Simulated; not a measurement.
Species: the rhodium ion Rh2+. Configuration: [Kr] 4d7.

All-electron calculation, Dirac Kohn-Sham, SOGGA, spin-unpolarised, spherical densities, finite nucleus; open shells are shared between the two j in proportion to 2j + 1; Fermi nuclear charge, rms radius 4.4945 fm. Program: a radial shooting solver on a logarithmic mesh with Libxc functionals.

Energy parts (eV):
part                       energy
total                 -130104.001
kinetic                135630.679
electron-nucleus      -314171.833
Hartree                 52123.053
exchange-correlation    -3685.900

Orbitals (lengths in bohr, moments of r in powers of bohr; <r^-3> diverges for s and p1/2):
orbital  occ.  eigenvalue (eV)  <r^-3>      <r^4>
1s1/2       2        -23032.81       -  5.374e-06
2s1/2       2        -3356.548       -  0.0009693
2p1/2       2        -3109.902       -  0.0006358
2p3/2       4        -2965.414    3019  0.0007241
3s1/2       2        -616.8458       -    0.04707
3p1/2       2        -520.2814       -    0.04736
3p3/2       4        -495.4189   527.4    0.05262
3d3/2       4        -324.2620   79.60    0.05005
3d5/2       6        -319.3571   75.33    0.05177
4s1/2       2        -103.1966       -      1.769
4p1/2       2         -73.7657       -      2.556
4p3/2       4         -69.8159   83.80      2.865
4d3/2     2.8         -25.8931   7.464      11.43
4d5/2     4.2         -25.4463   6.993      11.96

The highest occupied level is 4d5/2 at -25.446 eV. The electron density at the nucleus is 1.208e+05 e/bohr^3. The density falls to 0.001 e/bohr^3 at r = 3.42 bohr. Summed over all electrons, <r^2> = 30.77 bohr^2, which gives a Langevin (diamagnetic) susceptibility term of -24.4 x 10^-6 cm^3/mol.

The run behind this took 0.15 s on one thread (processor not recorded).
